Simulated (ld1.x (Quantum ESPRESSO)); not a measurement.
Which change was made? (Th, TM)

```
Element                 : Th
Generator               : ld1.x (Quantum ESPRESSO) 7.5
Type                    : norm-conserving Troullier–Martins (Kleinman–Bylander form)
Functional              : PBE
Relativity              : scalar-relativistic
Frozen core             : [Xe] 4f14 5d10
Valence charge          : 12
Reference configuration : 5f0 6s2 6p6 6d2 7s1 7p1
Partial waves           : 6s (bound): rc 2.40 bohr; 6p (bound): rc 2.45 bohr; 6d (bound): rc 3.00 bohr; 5f (bound, empty): rc 1.75 bohr
Local potential         : all-electron potential smoothed inside 2.55 bohr (lloc = -1)
Core correction         : none
```

Occupied shells without a wave of their own: 7p, 7s. They enter only through the test configuration that unscreens the potential.

Cutoffs, loose and tight: the cutoffs (Ry, on a coarse ladder) from which the occupation-weighted sum of valence levels, in a spherical-Bessel basis at the reference potential, stays within 10 and 1 mRy of its value at 400 Ry. They do not see the model core or the augmentation charge, which bear on the density cutoff. Test errors are all-electron minus pseudo excitation energies from the reference, over the configurations 5f0 6s2 6p6 6d2 7s2 7p0; 5f0 6s2 6p6 6d2 7s1 7p0; 5f0 6s2 6p6 6d2 7s0 7p0; 5f0 6s2 6p6 6d1 7s2 7p0; 5f0 6s2 6p6 6d1 7s0 7p0; 5f0 6s2 6p5 6d2 7s2 7p0; 5f0 6s2 6p6 6d2 7s0 7p2; variants that change the core or the reference have their own tests.

The base gives: outcome: generated; cutoff, loose: 30 Ry; cutoff, tight: 40 Ry; bound ghosts: none; largest test error (meV): -56.

Q: After one change the result is: outcome: generated; cutoff, loose: 35 Ry; cutoff, tight: 50 Ry; bound ghosts: none; largest test error (meV): -12. Which change was it?
A. wave 6p (bound): rc 2.45 bohr becomes 6p (bound): rc 2.50 bohr
B. wave 6p (bound): rc 2.45 bohr becomes 6p (bound): rc 2.10 bohr
C. wave 6p (bound): rc 2.45 bohr becomes 6p (bound): rc 3.72 bohr
D. wave 6p (bound): rc 2.45 bohr becomes 6p (bound): rc 2.30 bohr
E. wave 6p (bound): rc 2.45 bohr becomes 6p (bound): rc 1.76 bohr

A: B. The others give: wave 6p (bound): rc 2.45 bohr becomes 6p (bound): rc 3.72 bohr → outcome: generated; cutoff, loose: 25 Ry; cutoff, tight: 35 Ry; bound ghosts: none; largest test error (meV): -375 | wave 6p (bound): rc 2.45 bohr becomes 6p (bound): rc 2.30 bohr → outcome: generated; cutoff, loose: 30 Ry; cutoff, tight: 45 Ry; bound ghosts: none; largest test error (meV): -23 | wave 6p (bound): rc 2.45 bohr becomes 6p (bound): rc 1.76 bohr → outcome: generated; cutoff, loose: 40 Ry; cutoff, tight: 55 Ry; bound ghosts: none; largest test error (meV): +12 | wave 6p (bound): rc 2.45 bohr becomes 6p (bound): rc 2.50 bohr → outcome: generated; cutoff, loose: 30 Ry; cutoff, tight: 35 Ry; bound ghosts: none; largest test error (meV): -72.

Timing: 6 timed runs behind this needed 1.9 to 2 s of wall time each (median 2 s), on one thread (processor not recorded).
